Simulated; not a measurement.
C3H8Si, SMILES `CC(C)=[SiH2]` (charge 0, multiplicity 1).

Cartesian coordinates (Å):
```xyz
12

C      1.4085    -0.1160     0.3257
C     -0.0569    -0.0653     0.0257
C     -0.5138     1.1441    -0.7284
Si    -1.1373    -1.3067     0.5119
H      1.7131     0.7563     0.9174
H      1.7008    -1.0126     0.8759
H      1.9949    -0.0838    -0.6011
H     -1.5873     1.1429    -0.9270
H      0.0066     1.2196    -1.6913
H     -0.2753     2.0597    -0.1729
H     -2.5829    -1.2422     0.2077
H     -0.6703    -2.4959     1.2564
```
Charge 0, spin multiplicity 1.

Frozen-core energies in 6-31g from the program at a geometry from PBE0-D3(BJ)/def2-TZVP; the HF reference has <S^2> = 0.00 (restricted, and unstable towards unrestricted orbitals) and the T1 diagnostic is 0.009.

| level | energy (Ha) | difference from CCSDT(Q) (mHa) |
|---|---|---|
| HF | -407.02206 | 402.28 |
| MP2 | -407.36155 | 62.79 |
| CCSD | -407.41214 | 12.20 |
| CCSD(T) | -407.42276 | 1.57 |
| CCSDT | -407.42349 | 0.85 |
| CCSDT(Q) | -407.42434 | 0.00 |
